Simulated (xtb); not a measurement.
xtb input (GFN2-xTB):

```bash
xtb mol.xyz --gfn 2 --sp --chrg -1 --uhf 0
```
mol.xyz:
```
5

B     -0.69550610     0.84456933    -0.96910073
H     -1.34476674     0.15754573    -1.73723420
O     -0.52308448     2.08483335    -0.86299569
Se     0.23658860    -0.62929762     0.36130393
H      0.96296081     0.33705993     1.20236960
```

Output:

```
-----------------------------------------------------------
     |                   =====================                   |
     |                           x T B                           |
     |                   =====================                   |
     |                         S. Grimme                         |
     |          Mulliken Center for Theoretical Chemistry        |
     |                    University of Bonn                     |
      -----------------------------------------------------------

   xtb is free software: you can redistribute it and/or modify it under
   the terms of the GNU Lesser General Public License as published by
   the Free Software Foundation, either version 3 of the License, or
   (at your option) any later version.

   xtb is distributed in the hope that it will be useful,
   but WITHOUT ANY WARRANTY; without even the implied warranty of
   MERCHANTABILITY or FITNESS FOR A PARTICULAR PURPOSE.  See the
   GNU Lesser General Public License for more details.

   Cite this work as:
   * C. Bannwarth, E. Caldeweyher, S. Ehlert, A. Hansen, P. Pracht,
     J. Seibert, S. Spicher, S. Grimme, WIREs Comput. Mol. Sci., 2020, 11,
     e01493. DOI: 10.1002/wcms.1493

   for GFN2-xTB:
   * C. Bannwarth, S. Ehlert and S. Grimme., J. Chem. Theory Comput., 2019,
     15, 1652-1671. DOI: 10.1021/acs.jctc.8b01176
   for GFN1-xTB:
   * S. Grimme, C. Bannwarth, P. Shushkov, J. Chem. Theory Comput., 2017,
     13, 1989-2009. DOI: 10.1021/acs.jctc.7b00118
   for GFN0-xTB:
   * P. Pracht, E. Caldeweyher, S. Ehlert, S. Grimme, ChemRxiv, 2019, preprint.
     DOI: 10.26434/chemrxiv.8326202.v1
   for GFN-FF:
   * S. Spicher and S. Grimme, Angew. Chem. Int. Ed., 2020, 59, 15665-15673.
     DOI: 10.1002/anie.202004239

   for ALPB and GBSA implicit solvation:
   * S. Ehlert, M. Stahn, S. Spicher, S. Grimme, J. Chem. Theory Comput.,
     2021, 17, 4250-4261. DOI: 10.1021/acs.jctc.1c00471

   for ddCOSMO and CPCM-X implicit solvation:
   * M. Stahn, S. Ehlert, S. Grimme, J. Phys. Chem. A,
     2023, XX, XXXX-XXXX. DOI: 10.1021/acs.jpca.3c04382

   for DFT-D4:
   * E. Caldeweyher, C. Bannwarth and S. Grimme, J. Chem. Phys., 2017,
     147, 034112. DOI: 10.1063/1.4993215
   * E. Caldeweyher, S. Ehlert, A. Hansen, H. Neugebauer, S. Spicher,
     C. Bannwarth and S. Grimme, J. Chem. Phys., 2019, 150, 154122.
     DOI: 10.1063/1.5090222
   * E. Caldeweyher, J.-M. Mewes, S. Ehlert and S. Grimme, Phys. Chem. Chem. Phys.
     2020, 22, 8499-8512. DOI: 10.1039/D0CP00502A

   for sTDA-xTB:
   * S. Grimme and C. Bannwarth, J. Chem. Phys., 2016, 145, 054103.
     DOI: 10.1063/1.4959605

   in the mass-spec context:
   * V. Asgeirsson, C. Bauer and S. Grimme, Chem. Sci., 2017, 8, 4879.
[...]
        14                          0.1896897               5.1617
       ...                                ...                  ...
        19                          0.9758916              26.5554
      -------------------------------------------------------------
                  HL-Gap            0.1666582 Eh            4.5350 eV
             Fermi-level           -0.1121412 Eh           -3.0515 eV

 SCC (total)                   0 d,  0 h,  0 min,  0.006 sec
 SCC setup                      ...        0 min,  0.000 sec (  2.660%)
 Dispersion                     ...        0 min,  0.000 sec (  1.170%)
 classical contributions        ...        0 min,  0.000 sec (  0.517%)
 integral evaluation            ...        0 min,  0.001 sec ( 14.554%)
 iterations                     ...        0 min,  0.003 sec ( 57.741%)
 molecular gradient             ...        0 min,  0.001 sec ( 20.805%)
 printout                       ...        0 min,  0.000 sec (  2.157%)

         :::::::::::::::::::::::::::::::::::::::::::::::::::::
         ::                     SUMMARY                     ::
         :::::::::::::::::::::::::::::::::::::::::::::::::::::
         :: total energy              -9.787166104462 Eh    ::
         :: gradient norm              0.066461070432 Eh/a0 ::
         :: HOMO-LUMO gap              4.534999792483 eV    ::
         ::.................................................::
         :: SCC energy                -9.832703389723 Eh    ::
         :: -> isotropic ES            0.173811662174 Eh    ::
         :: -> anisotropic ES         -0.001667402547 Eh    ::
         :: -> anisotropic XC         -0.000877809284 Eh    ::
         :: -> dispersion             -0.002524090993 Eh    ::
         :: repulsion energy           0.045537285261 Eh    ::
         :: add. restraining           0.000000000000 Eh    ::
         :: total charge              -1.000000000000 e     ::
         :::::::::::::::::::::::::::::::::::::::::::::::::::::

           -------------------------------------------------
          |                Property Printout                |
           -------------------------------------------------

    * Orbital Energies and Occupations

         #    Occupation            Energy/Eh            Energy/eV
      -------------------------------------------------------------
         1        2.0000           -0.5527714             -15.0417
         2        2.0000           -0.4544702             -12.3668
         3        2.0000           -0.3197802              -8.7017
         4        2.0000           -0.2962063              -8.0602
         5        2.0000           -0.2741271              -7.4594
         6        2.0000           -0.2589997              -7.0477
         7        2.0000           -0.2498049              -6.7975
         8        2.0000           -0.2098859              -5.7113
         9        2.0000           -0.1954703              -5.3190 (HOMO)
        10                         -0.0288121              -0.7840 (LUMO)
        11                          0.0234216               0.6373
Note: The following floating-point exceptions are signalling: IEEE_DENORMAL
normal termination of xtb
        12                          0.0829805               2.2580
        13                          0.1558533               4.2410
        14                          0.1896897               5.1617
        15                          0.2346947               6.3864
        16                          0.4052368              11.0271
        17                          0.4338031              11.8044
        18                          0.8756681              23.8281
        19                          0.9758916              26.5554
      -------------------------------------------------------------
                  HL-Gap            0.1666582 Eh            4.5350 eV
             Fermi-level           -0.1121412 Eh           -3.0515 eV

     #   Z          covCN         q      C6AA      α(0)
     1   5 B        2.521     0.447    16.440     7.027
     2   1 H        0.916    -0.219    12.364     5.500
     3   8 O        0.789    -0.606    26.317     6.876
     4  34 Se       1.738    -0.798   264.235    28.327
     5   1 H        0.922     0.176     1.228     1.733

 Mol. C6AA /au·bohr⁶  :        895.174166
 Mol. C8AA /au·bohr⁸  :      40446.788881
 Mol. α(0) /au        :         49.463358

Wiberg/Mayer (AO) data.
largest (>0.10) Wiberg bond orders for each atom

 ---------------------------------------------------------------------------
     #   Z sym  total        # sym  WBO       # sym  WBO       # sym  WBO
 ---------------------------------------------------------------------------
     1   5 B    3.367 --     3 O    1.942     2 H    0.910     4 Se   0.511
     2   1 H    0.952 --     1 B    0.910
     3   8 O    2.040 --     1 B    1.942
     4  34 Se   1.567 --     5 H    0.963     1 B    0.511
     5   1 H    0.969 --     4 Se   0.963
 ---------------------------------------------------------------------------

Topologies differ in total number of bonds
Writing topology from bond orders to xtbtopo.mol

molecular dipole:
                 x           y           z       tot (Debye)
 q only:        0.531      -0.679       0.743
   full:        0.257      -0.578       0.382       1.879
molecular quadrupole (traceless):
                xx          xy          yy          xz          yz          zz
 q only:        4.832       3.326      -7.978      -1.863       5.558       3.145
  q+dip:        5.907       5.393      -9.534      -2.212       8.460       3.627
   full:        6.106       5.036     -10.038      -2.125       8.065       3.933

           -------------------------------------------------
          | TOTAL ENERGY               -9.787166104462 Eh   |
          | GRADIENT NORM               0.066461070432 Eh/α |
          | HOMO-LUMO GAP               4.534999792483 eV   |
           -------------------------------------------------

------------------------------------------------------------------------
------------------------------------------------------------------------
 total:
 SCF:
```
